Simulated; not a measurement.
Compare A (`C=[N][AlH][SiH3]`) with its isomer B (`[AlH2][N]1C[SiH2]1`).

Computed with an electronic-structure code on PBE0-D4/def2-TZVP structures; ΔE is electronic, products minus reactants. CCSD(T)/CBS is the MP2 limit (def2-TZVPP, def2-QZVPP) plus CCSD(T) − MP2 in def2-TZVPP, frozen cores. Functionals use def2-TZVPP. B3LYP here is the variant with VWN-RPA as its local correlation; programs differ in this. One conformer a species, not always the lowest.

(1) Which is lower in electronic energy at CCSD(T)/CBS, and by how much? (Best estimate.)

(2) Give E(B) − E(A) in kcal/mol with B3LYP, PBE0-D4, PBE-D4, LDA (SPW92), B3LYP-D4, MP2/def2-TZVPP, CCSD(T)/def2-TZVPP. (Estimate.)

(3) Does the order hold for the free energy at 298.15 K (harmonic terms from PBE0-D4)? (Best estimate.)

Largest T1 diagnostic: 0.015.

Answers

(1) Computed: B, by 2.2 kcal/mol.

(2) The program gave: B3LYP 2.1, PBE0-D4 -1.5, PBE-D4 0.8, LDA (SPW92) -4.3, B3LYP-D4 0.9, MP2/def2-TZVPP -6.0, CCSD(T)/def2-TZVPP -0.9. The order is the other way round with B3LYP, PBE-D4, B3LYP-D4.

(3) Computed: Too close to call: G(B) − G(A) = +0.1 kcal/mol, for one conformer each. Modes under 60 cm⁻¹, often nearly free rotors, make the harmonic entropy too high.

The D4 term adds −1.2 kcal/mol with B3LYP and −0.6 kcal/mol with PBE0; it sums over pairs of atoms, weighted by their polarisabilities, and B3LYP, whose exchange is more repulsive, gets the larger term. At CCSD(T), def2-SVP lies +5.9 kcal/mol from the extrapolated value and def2-TZVPP +1.3 kcal/mol.

Wall times of runs on species here (10 atoms): PBE-D4/def2-TZVPP single point (2 runs), 2.6 to 2.7 s each; CCSD(T)/def2-SVP single point (2 runs), 2.4 to 3.3 s each; CCSD(T)/def2-TZVPP single point (2 runs), 42 to 43 s each; PBE0-D4/def2-TZVP relaxation (2 runs), 28 s to 3.9 min each. They ran on 2 threads of Intel Xeon 6975P-C. The hosts were shared, and the program was a development build.
